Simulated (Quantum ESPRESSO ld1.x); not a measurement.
Problem. All-electron atom: Pa65+ in [Ar] 3d8. Method: Dirac Kohn-Sham, revPBE, spin-unpolarised, spherical densities, point nucleus; open shells fill j = l - 1/2 first; computed with ld1.x of Quantum ESPRESSO 7.5. Some entries of the table are withheld. Estimate them.

orbital  occ.  eigenvalue (eV)  r(max) (bohr)  <1/r> (bohr^-1)
1s1/2       2          -117253         0.0083            120.7
2s1/2       2         -25321.7            (1)            30.53
2p1/2       2         -24588.5          0.036              (2)
2p3/2       4         -20932.6          0.044              (3)
3s1/2       2         -9298.83          0.137            11.47
3p1/2       2         -8986.68            (4)            11.35
3p3/2       4         -8087.21            (5)            9.281
3d3/2       4              (6)          0.110            9.150
3d5/2       4              (7)          0.114            8.728

Solution. 
(1) 2s1/2 r(max) (bohr): 0.049
(2) 2p1/2 <1/r> (bohr^-1): 30.39
(3) 2p3/2 <1/r> (bohr^-1): 22.59
(4) 3p1/2 r(max) (bohr): 0.127
(5) 3p3/2 r(max) (bohr): 0.143
(6) 3d3/2 eigenvalue (eV): -7626.49
(7) 3d5/2 eigenvalue (eV): -7437.43

The run behind this took 1.4 s on one thread (processor not recorded).
